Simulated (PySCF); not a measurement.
These are PBE-D3(BJ)/def2-TZVP // r2SCAN-D4/def2-SVP (PySCF) values and carry that method's errors. All species are isolated molecules in the gas phase. 

Reference species: [Hf(CH3)3(H)] (neutral, multiplicity 1).

```
Item                                     Result
-------------------------------------  --------
charge on the central atom (Mulliken)    1.03 e
LUMO                                   -1.67 eV
HOMO–LUMO gap                           4.59 eV
coordination number                           4
```

Changed species: [Hf(H)4] (4 of 4 CH3 replaced by H; the reference has 1 of 4 CH3 replaced by H).

Task: Predict the effect on the charge on the central atom (Mulliken), LUMO, HOMO–LUMO gap and coordination number.

Result: the charge on the central atom (Mulliken) falls by 0.34 e, to 0.69 e; the LUMO falls by 1.40 eV, to -3.07 eV; the HOMO–LUMO gap decreases by 0.54 eV, to 4.05 eV; the coordination number is nearly the same.
